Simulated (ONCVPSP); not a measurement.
Transferability test, ONCV potential for molybdenum

molybdenum (Mo), optimised norm-conserving Vanderbilt (ONCV), made with ONCVPSP 4.0.1 (PBE, scalar-relativistic). Core [Kr], reference 4d5 5s1. Waves: 5s: rc 2.95 bohr, ncon 4, nbas 7, qcut 2.4 1/bohr, 2 projectors, debl 1.1 Ha; p scattering state at 0.05 Ha: rc 2.80 bohr, ncon 4, nbas 9, qcut 2.8 1/bohr, 1 projector; 4d: rc 1.90 bohr, ncon 3, nbas 8, qcut 9.8 1/bohr, 2 projectors, debl 0.9 Ha. Local part: polynomial inside 1.80 bohr (lpopt 5, dvloc0 4 Ha). Core correction: Teter function, fcfact 4.75, rcfact 1.7.

Energies are relative to the spin-unpolarised reference configuration 4d5 5s1; without spin polarisation the order of configurations can differ from experiment. Not all tests gave a result: 1 of 4 tests not solved or not reliable.

| valence configuration | charge | ΔE all-electron (eV) | error AE − PS (meV) |
| --- | --- | --- | --- |
| 4d5 5s0 | +1 | 6.890 | -129 |
| 4d4 5s0 | +2 | 22.352 | -400 |
| 4d3 5s0 | +3 | 49.096 | -1039 |

Note: no bound ghost flagged; GHOST(+) flagged for s at 51.4 eV.

The ONCVPSP run behind this took 6.1 s of wall time on one thread (processor not recorded).
